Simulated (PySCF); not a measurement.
Symmetry of computed structures. The calculation used PBE0-D3(BJ)/def2-SVP geometry optimisation, gas phase (PySCF). The symmetry is that of the one conformer found, every atom within 0.08 Å of its image; none is proved a minimum here.

(1) Point group, rotor type and polarity of `FB(F)c1ccc(F)cc1`?

(2) What symmetry has `[CH2:1]1[CH2:2][SiH2:3][Si@@H:4]([CH:5]2[CH2:6][CH2:7]2)[CH2:8]1` with Si3–Si4–C5–C6 -38°, C8–C1–C2–Si3 53°, C1–C2–Si3–Si4 -28°, C2–Si3–Si4–C5 -115°, Si4–C5–C6–C7 108°?

(3) Point group, rotor type and polarity of `[GaH2][Br]`?

(4) What symmetry has aluminum monobromide (`[Al][Br]`) [singlet]?

(5) What symmetry has `[CH:1]#[C:2][BH:3][NH2:4]`?

(6) Point group, rotor type and polarity of `C[P](C)(C)->[Ag][I]` (Ag(PMe3)I)?

Results:

(1) C2v; near-prolate asymmetric top; symmetry number 2; 4 operations, which sort the 14 atoms into 9 sets; dipole 1.03 D, along a, the twofold axis; A, B, C = 3679, 705.0, 591.6 MHz.

(2) C1; asymmetric top; symmetry number 1; this conformer is chiral (no improper operation); dipole 1.12 D; A, B, C = 2318, 980.1, 841.4 MHz.

(3) C2v; near-prolate asymmetric top; symmetry number 2; 4 operations, which sort the 4 atoms into 3 sets; dipole 1.77 D, along a, the twofold axis; A, B, C = 126405, 2512, 2463 MHz.

(4) C∞v; linear; symmetry number 1; dipole 1.48 D, along the axis.

(5) Cs; near-prolate asymmetric top; symmetry number 1; 2 operations, which sort the 8 atoms into 8 sets; dipole 2.03 D, in the ab plane, which is the mirror; A, B, C = 44161, 4248, 3875 MHz; heavy atoms equivalent by symmetry: none.

(6) C3v; prolate symmetric top; symmetry number 3; 6 operations, which sort the 15 atoms into 6 sets; dipole 10.29 D, along the axis; A, B, C = 3582, 334.3, 334.3 MHz.

Timing: 6 timed runs behind this (PBE0-D3(BJ)/def2-SVP geometry optimisation; inputs of 2 to 22 atoms) needed 2.1 s to 2.9 min of wall time each (median 57 s), on one thread of Arm Neoverse V1 (where recorded). Some hosts were shared, so the times are rough.
